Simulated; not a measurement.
Reactions of C2H7BrN2Si (`C=C[Si](N)(N)Br`).

Program: an electronic-structure code. Geometries: PBE0-D4/def2-TZVP. ΔE: electronic, gas phase. CBS: MP2 limit from def2 TZ/QZ plus the TZ coupled-cluster correction, frozen cores. This one scheme is used for every species, atoms too. No spin–orbit coupling; open shells (•) take unrestricted orbitals. Spin–orbit coupling would lower the free atoms: a little for C, Si; clearly for Br. Bonds to Br are less sure, by a few kJ/mol each and by 10 to 20 or more in all where they break to atoms, as the def2 sets lack core-valence functions. Scalar relativity is left out up to krypton. One conformer a species, not always the lowest.

Order these by ΔE at CCSD(T)/CBS, lowest first. (Estimate.)
A. `C=C[Si](N)(N)Br` → Br• + `C=C[Si](N)N`•
B. `C=C[Si](N)(N)Br` → Br• + 2 C• + 7 H• + 2 N• + Si•
C. `C=C[Si](N)(N)Br` + HCl → `N[Si](N)(Cl)Br` + ethylene
D. `C=C[Si](N)(N)Br` + HCl → `C=C[Si](N)(N)Cl` + HBr
E. `C=C[Si](N)(N)Br` + H–F → `C=C[Si](N)(N)F` + HBr
F. `C=C[Si](N)(N)Br` → `C=CBr` + `N[Si]N`

C (-96.2 kJ/mol), E (-46.2 kJ/mol), D (-2.2 kJ/mol), F (+298.3 kJ/mol), A (+455.2 kJ/mol), B (+4930.8 kJ/mol).

Largest T1 diagnostic: 0.023, for `C=C[Si](N)N`•.

Wall-clock times of runs on species here: PBE0-D4/def2-TZVP vibrational analysis (7 runs), 1.2 s to 3 min each. They ran on 2 to 4 threads of various AMD EPYC and Arm Neoverse processors (where recorded). Some shared hosts; development build.
